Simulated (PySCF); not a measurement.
## From a computed spectrum to the compound

A species of 7 atoms with charge 0 has these harmonic modes (PBE0, small Gaussian bases with core potentials, PySCF 2.14.0):

```csv
cm⁻¹,km/mol,symmetry
7,49.1,a2''
49,9.2,e'
49,9.2,e'
119,11.2,a2''
132,0.0,e''
132,0.0,e''
146,0.0,a2'
218,0.2,e'
218,0.2,e'
352,0.0,a1'
374,131.3,e'
374,131.3,e'
2285,129.2,e'
2285,129.2,e'
2288,0.0,a1'
```

Problem. Which species is it, and in which structure?

Solution. Ho(CN)3 (singlet in the valence; each metal's 4f electrons, 10 of them, lie in its core potential, out of spins and levels):
```xyz
7

Ho    0.0000    0.0000    0.0000
C     2.3332    0.0000    0.0000
N     3.4995   -0.0001    0.0000
C    -1.1666    2.0206    0.0000
N    -1.7497    3.0307    0.0000
C    -1.1666   -2.0206    0.0000
N    -1.7498   -3.0307    0.0000
```
Ideal gas at 298.15 K and 1 bar: S = 456.9 J/(mol K), Cp = 124.8 J/(mol K), H − H(0 K) = 29.3 kJ/mol (rigid rotor, harmonic modes, spin degeneracy alone, that of the 4f electrons in the core included; the modes under 60 cm⁻¹ make these uncertain). An lcecp potential fixes the number of 4f electrons, so in runs with it no electron can move into or out of that shell.
 Other answers can fit too; this one was computed.

The PySCF run behind this (7 atoms in its input) needed 45 s of wall time on 2 threads of Arm Neoverse V1. The host was shared with other jobs, which can slow a run.
